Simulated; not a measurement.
The numbers below are computed, except where a source is named.
The gadolinium ion Gd12+, configuration [Kr] 4d(3/2: 4, 5/2: 5) 4f(5/2: 4, 7/2: 0) 5s2 5p(1/2: 1, 3/2: 0) (not the ground configuration). Code: a radial shooting solver on a logarithmic mesh with Libxc functionals. Model: Dirac Kohn-Sham, relativistic LDA (MacDonald-Vosko exchange, VWN5 correlation), spin-unpolarised, spherical densities, finite nucleus; Fermi nuclear charge, rms radius 5.1569 fm.

X-ray form factor f0, the Fourier transform of the density (f0(0) = 52):

sin(theta)/lambda (1/angstrom)  f0 (electrons)
0.05                                    51.734
0.1                                     50.956
0.15                                    49.716
0.2                                     48.093
0.25                                    46.181
0.3                                     44.077
0.4                                     39.645
0.5                                     35.352
0.6                                     31.492
0.8                                     25.341
1                                       21.054
1.25                                    17.567
1.5                                     15.233
2                                       11.585

Run time: the calculation behind this took 0.13 s of wall time on one thread (processor not recorded).
